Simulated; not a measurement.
Reactions of `[CH3][In]([OH])[OH]`.

Program: an electronic-structure code. Geometries: PBE0-D4/def2-TZVP. ΔE: electronic, gas phase. CCSD(T)/CBS adds triple-zeta CCSD(T) − MP2 to the extrapolated MP2 energy (def2 sets, frozen cores). This one scheme is used for every species. DFT in def2-TZVPP. def2 core potentials past Kr. For Ga, In, Se, Zr outer-core shells are correlated without core-valence functions, which leaves a few kJ/mol of doubt a bond. Scalar relativity is left out up to krypton. Each species was taken in one conformer, which may not be the lowest.

```json
{"reaction": "`[CH3][In]([OH])[OH]` + `[OH][Zr]([F])([Cl])[SeH]` → `[CH3][In]([OH])[Cl]` + `[OH][Zr]([OH])([F])[SeH]`", "PBE-D4 (eV)": "-0.53", "MP2/CBS(def2) (eV)": "-0.54", "CCSD(T)/CBS(def2) (eV)": "-0.56"}
{"reaction": "`[CH3][In]([OH])[OH]` + `N=CC=O` → `CC(=N)C=O` + `[OH][InH][OH]`", "PBE-D4 (eV)": "0.00", "MP2/CBS(def2) (eV)": "0.10", "CCSD(T)/CBS(def2) (eV)": "0.07"}
{"reaction": "`[CH3][In]([OH])[OH]` + `[GaH3]` → `[CH3][In]([OH])[GaH2]` + H₂O", "PBE-D4 (eV)": "-0.38", "MP2/CBS(def2) (eV)": "-0.31", "CCSD(T)/CBS(def2) (eV)": "-0.32"}
{"reaction": "`[CH3][In]([OH])[OH]` + `CCB(N)S` → `[CH3][In]([NH2])[OH]` + `CCB(O)S`", "PBE-D4 (eV)": "0.19", "MP2/CBS(def2) (eV)": "0.16", "CCSD(T)/CBS(def2) (eV)": "0.14"}
{"reaction": "`[CH3][In]([OH])[OH]` + HCl → `[OH][In]([OH])[Cl]` + CH₄", "PBE-D4 (eV)": "-1.24", "MP2/CBS(def2) (eV)": "-1.24", "CCSD(T)/CBS(def2) (eV)": "-1.25"}
```

Largest T1 diagnostic: 0.017, for `[OH][InH][OH]`.

Wall times of runs on species here (2 to 13 atoms): PBE-D4/def2-TZVPP single point (16 runs), 0.25 to 7.5 s each on 2 to 4 threads; PBE0-D4/def2-TZVP vibrational analysis (14 runs), 0.8 s to 3.4 min each on 2 to 4 threads, plus one NVIDIA H100 GPU for one of the runs. They ran on various AMD EPYC, Arm Neoverse and Intel Xeon processors (where recorded). Some hosts and some GPUs were shared, and the program was a development build.
